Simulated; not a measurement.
`NC(F)[SiH3]` + `[CH3][Al]1[BH][SiH2]1` → `[SiH3][Al]1[BH][SiH2]1` + `CC(N)F` at 400 K and 1 bar (formal exchange of groups at the Si–C bond).

Calculated with an electronic-structure code (gas phase, PBE0-D4/def2-TZVP geometries, no zero-point term in ΔE). CBS: MP2 limit from def2 TZ/QZ plus the TZ coupled-cluster correction, frozen cores. One conformer a species, not always the lowest. Close contacts that the SMILES don't draw, and that count in the energies: H···Al 1.92 Å in `[CH3][Al]1[BH][SiH2]1`; H···Al 1.90 Å in `[SiH3][Al]1[BH][SiH2]1`.

```tsv
species	CCSD(T)/CBS energy (Eh)	H − E (kJ/mol)	S (J/(mol·K))
`NC(F)[SiH3]`	-485.21820	217.4	342.9
`[CH3][Al]1[BH][SiH2]1`	-597.49056	202.0	380.7
`[SiH3][Al]1[BH][SiH2]1`	-848.49833	176.4	407.4
`CC(N)F`	-234.21706	248.9	313.4
```

H − E and S are ideal-gas, rigid-rotor, harmonic terms from PBE0-D4/def2-TZVP, for one conformer and one mirror image of each species. 1 Eh = 2625.50 kJ/mol, R = 8.31446 J/(mol·K).

Problem. By hand: ΔE, ΔH, ΔS and ΔG.

Solution. ΔE = (-848.49833) + (-234.21706) − (-485.21820) − (-597.49056) = -0.00663 Eh = -17.4 kJ/mol. Δ(H − E) = 176.4 + 248.9 − 217.4 − 202.0 = 5.9, so ΔH = -11.5 kJ/mol. ΔS = 407.4 + 313.4 − 342.9 − 380.7 = -2.8 J/(mol·K). ΔG = -11.5 − 400 × (-2.8)/1000 = -10.4 kJ/mol.

Problem. By hand: the equilibrium constant, and the temperature at which ΔG would vanish if ΔH and ΔS stayed fixed.

Solution. log₁₀ K = −ΔG/(RT ln 10) = 1.4. ΔG = 0 at ΔH/ΔS = 4107 K, far beyond where these terms or the molecules hold.

The number of gas molecules stays the same, so ΔS is small and ΔH decides. A doubt of 5 kJ/mol in ΔE shifts log₁₀ K by 0.7 here. Other conformers and mirror images would add mixing entropy, several J/(mol·K) or more a flexible species. Modes under 60 cm⁻¹, often nearly free rotors, make the harmonic entropy too high. These are equilibria of isolated gas molecules and say nothing of rates. Largest T1 diagnostic: 0.016 (customary marks: 0.02 for closed shells, 0.045 for open ones).

Wall times of runs on species here (10 atoms): PBE0-D4/def2-TZVP relaxation (4 runs), 20 to 85 s each; PBE0-D4/def2-TZVP vibrational analysis (4 runs), 1.9 to 2.9 min each. They ran on 2 threads of Arm Neoverse V1 or Arm Neoverse V2. The hosts were shared, so the times are rough. The program was a development build.
